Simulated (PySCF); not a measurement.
PySCF input (BP86/def2-TZVPD):

```python
from pyscf import gto, scf, dft

mol = gto.M(
    atom='''
    Na   -0.63922233   -0.48601573   -0.51518672
    O     0.71161054    0.53681843    0.57326082
    H     1.33856133    1.05162562    1.08096734
    ''',
    basis='def2-tzvpd',
    charge=-1,
    spin=1,
    verbose=4,
)

mf = dft.UKS(mol, xc='bp86').density_fit(auxbasis='def2-universal-jkfit')
mf.grids.level = 3
mf.conv_tol = 1e-9
mf.max_cycle = 100
mf.max_memory = 1500
mf.kernel()
if not mf.converged:
    mf = mf.newton()
    mf.kernel(mf.make_rdm1())
for _ in range(2):
    mo, _, stable, _ = mf.stability(return_status=True)
    if stable:
        break
    mf.kernel(mf.make_rdm1(mo, mf.mo_occ))
mf.analyze()
```

End of the output:

```
Extra cycle  E= -238.193229611106  delta_E= 1.3e-11  |g|= 6.3e-06  |ddm|= 4.23e-05
converged SCF energy = -238.193229611106  <S^2> = 0.75015682  2S+1 = 2.0001568
uhf_internal: lowest eigs of H = [0.05173912 0.05237449 0.05557613]
<class 'pyscf.df.df_jk.DFUKS'> wavefunction is stable in the internal stability analysis
**** SCF Summaries ****
Total Energy =                        -238.193229611106460
Nuclear Repulsion Energy =              29.506694894267465
One-electron Energy =                 -395.448587732515421
Two-electron Energy =                  127.748663227141520
Two-electron Coulomb Energy =          151.301904108746555
DFT Exchange-Correlation Energy =      -23.553240881605042
HOMO-LUMO gap [eV] =                     0.745363307672879
**** MO energy ****
                             alpha | beta                alpha | beta
MO #1   energy= -37.7914016013221  | -37.7910728554349  occ= 1 | 1
MO #2   energy= -18.5043798151022  | -18.504273688982   occ= 1 | 1
MO #3   energy= -1.88833418786693  | -1.88756815458488  occ= 1 | 1
MO #4   energy= -0.866119319265124 | -0.865219469697994 occ= 1 | 1
MO #5   energy= -0.866117958634808 | -0.865218133977246 occ= 1 | 1
MO #6   energy= -0.863197736421648 | -0.862019428234933 occ= 1 | 1
MO #7   energy= -0.614461579700325 | -0.61437077353505  occ= 1 | 1
MO #8   energy= -0.162617143828648 | -0.162094569111339 occ= 1 | 1
MO #9   energy= -0.0156006619257504 | -0.0154858739668293 occ= 1 | 1
MO #10  energy= -0.0155884093100018 | -0.0154759333914114 occ= 1 | 1
MO #11  energy= 0.0405042309392429 | 0.06789582749831   occ= 1 | 0
MO #12  energy= 0.0767035183348833 | 0.0818843509095662 occ= 0 | 0
MO #13  energy= 0.0767174171343916 | 0.0818913192245365 occ= 0 | 0
MO #14  energy= 0.0792325951562023 | 0.0831685100681737 occ= 0 | 0
MO #15  energy= 0.124006036808225  | 0.142076022906503  occ= 0 | 0
MO #16  energy= 0.124015210046621  | 0.142079430951835  occ= 0 | 0
MO #17  energy= 0.127683207728219  | 0.142201470233432  occ= 0 | 0
MO #18  energy= 0.145113161829992  | 0.159494680687606  occ= 0 | 0
MO #19  energy= 0.173983230284898  | 0.179379039817416  occ= 0 | 0
MO #20  energy= 0.223766550416144  | 0.224566015315754  occ= 0 | 0
MO #21  energy= 0.223816070731498  | 0.224610599965412  occ= 0 | 0
MO #22  energy= 0.291201255313096  | 0.302739656383788  occ= 0 | 0
MO #23  energy= 0.296321793091199  | 0.312726289634388  occ= 0 | 0
MO #24  energy= 0.296353775561213  | 0.31275593790915   occ= 0 | 0
MO #25  energy= 0.320791215998773  | 0.333062746821168  occ= 0 | 0
MO #26  energy= 0.320791397741525  | 0.337626799812151  occ= 0 | 0
MO #27  energy= 0.326479758697353  | 0.337626879125121  occ= 0 | 0
MO #28  energy= 0.341012904837522  | 0.353031913558875  occ= 0 | 0
MO #29  energy= 0.341242458243942  | 0.353127470293381  occ= 0 | 0
MO #30  energy= 0.358302006989002  | 0.370358625614043  occ= 0 | 0
MO #31  energy= 0.456370795743781  | 0.464660737618819  occ= 0 | 0
MO #32  energy= 0.456527312647838  | 0.464806765517638  occ= 0 | 0
MO #33  energy= 0.464022945313963  | 0.477942319520296  occ= 0 | 0
MO #34  energy= 0.479280822357471  | 0.490555192576823  occ= 0 | 0
MO #35  energy= 0.545892809822086  | 0.549416207618962  occ= 0 | 0
MO #36  energy= 0.545892906738578  | 0.549416397551095  occ= 0 | 0
MO #37  energy= 0.603314575889698  | 0.608543603998179  occ= 0 | 0
MO #38  energy= 0.700964701375261  | 0.705517148714026  occ= 0 | 0
MO #39  energy= 0.700988441958243  | 0.705523783451603  occ= 0 | 0
MO #40  energy= 0.837154606415119  | 0.839216536624534  occ= 0 | 0
MO #41  energy= 0.838496239588666  | 0.84087555753226   occ= 0 | 0
MO #42  energy= 0.848724217993339  | 0.849753898577663  occ= 0 | 0
MO #43  energy= 0.978389394966101  | 0.984110870203352  occ= 0 | 0
MO #44  energy= 1.12265236263549   | 1.12452549149251   occ= 0 | 0
MO #45  energy= 1.16694725780615   | 1.17542187574666   occ= 0 | 0
MO #46  energy= 1.16694764188547   | 1.17542233903366   occ= 0 | 0
MO #47  energy= 1.23376603767791   | 1.24534598722547   occ= 0 | 0
MO #48  energy= 1.23388934285066   | 1.24551559949561   occ= 0 | 0
MO #49  energy= 1.25868878801482   | 1.26690278143238   occ= 0 | 0
MO #50  energy= 1.35837153834266   | 1.36174156808154   occ= 0 | 0
MO #51  energy= 1.35866367109731   | 1.36203903472336   occ= 0 | 0
MO #52  energy= 1.45839517235952   | 1.46491939557495   occ= 0 | 0
MO #53  energy= 1.83054045374446   | 1.83140758450507   occ= 0 | 0
MO #54  energy= 1.83073300083166   | 1.83159759357112   occ= 0 | 0
MO #55  energy= 1.88475337712669   | 1.8848814524582    occ= 0 | 0
MO #56  energy= 1.88475668193377   | 1.88488478054729   occ= 0 | 0
MO #57  energy= 2.02673035842228   | 2.02815127312595   occ= 0 | 0
MO #58  energy= 2.2906573862473    | 2.29114282965733   occ= 0 | 0
MO #59  energy= 2.29130215541189   | 2.29179526542746   occ= 0 | 0
MO #60  energy= 2.74521556151876   | 2.74585192059351   occ= 0 | 0
MO #61  energy= 2.92089024096045   | 2.9212754426036    occ= 0 | 0
MO #62  energy= 2.92102961271935   | 2.9214172185637    occ= 0 | 0
MO #63  energy= 2.99290662107357   | 2.99380754287438   occ= 0 | 0
MO #64  energy= 3.19877555149235   | 3.19923170533639   occ= 0 | 0
MO #65  energy= 4.01741129767171   | 4.01795164207571   occ= 0 | 0
MO #66  energy= 4.41038743642005   | 4.41192829103903   occ= 0 | 0
MO #67  energy= 5.24990538926252   | 5.24998035066243   occ= 0 | 0
MO #68  energy= 5.2499178293549    | 5.24999287271711   occ= 0 | 0
MO #69  energy= 5.28853300093033   | 5.28853827278308   occ= 0 | 0
MO #70  energy= 5.28864195514434   | 5.28864725673562   occ= 0 | 0
MO #71  energy= 5.55950847924196   | 5.55971356901799   occ= 0 | 0
MO #72  energy= 5.55955548738541   | 5.55976226830134   occ= 0 | 0
MO #73  energy= 5.73016843286828   | 5.73138457556075   occ= 0 | 0
MO #74  energy= 5.73016870694813   | 5.73138485779695   occ= 0 | 0
MO #75  energy= 5.79431659433238   | 5.79570031226838   occ= 0 | 0
MO #76  energy= 5.79494378887491   | 5.79632217469553   occ= 0 | 0
MO #77  energy= 5.81957099888513   | 5.82105705432589   occ= 0 | 0
MO #78  energy= 6.48234848348425   | 6.48274875733393   occ= 0 | 0
MO #79  energy= 6.49404846900703   | 6.49417087525568   occ= 0 | 0
MO #80  energy= 6.49435225049448   | 6.49447481639489   occ= 0 | 0
MO #81  energy= 6.63219787321805   | 6.63261976746341   occ= 0 | 0
MO #82  energy= 6.63268225139735   | 6.63310839798323   occ= 0 | 0
MO #83  energy= 7.19648725385632   | 7.19708510235756   occ= 0 | 0
MO #84  energy= 43.3767082785126   | 43.3768608023443   occ= 0 | 0

To work with the spin densities directly, `use mulliken_meta_spin()` only printing them here.

 ** Mulliken spin pop alpha/beta on meta-lowdin orthogonal AOs **
 ** Mulliken Spin Density (per AO)  **
spin_pop of  0 Na 1s        0.00000
spin_pop of  0 Na 2s        0.00012
spin_pop of  0 Na 3s        0.65837
spin_pop of  0 Na 4s        0.01796
spin_pop of  0 Na 5s        0.06109
spin_pop of  0 Na 2px      -0.00003
spin_pop of  0 Na 2py      -0.00004
spin_pop of  0 Na 2pz      -0.00003
spin_pop of  0 Na 3px       0.06844
spin_pop of  0 Na 3py       0.04030
spin_pop of  0 Na 3pz       0.04494
spin_pop of  0 Na 4px       0.00323
spin_pop of  0 Na 4py       0.00187
spin_pop of  0 Na 4pz       0.00211
spin_pop of  0 Na 5px       0.00695
[...]
```
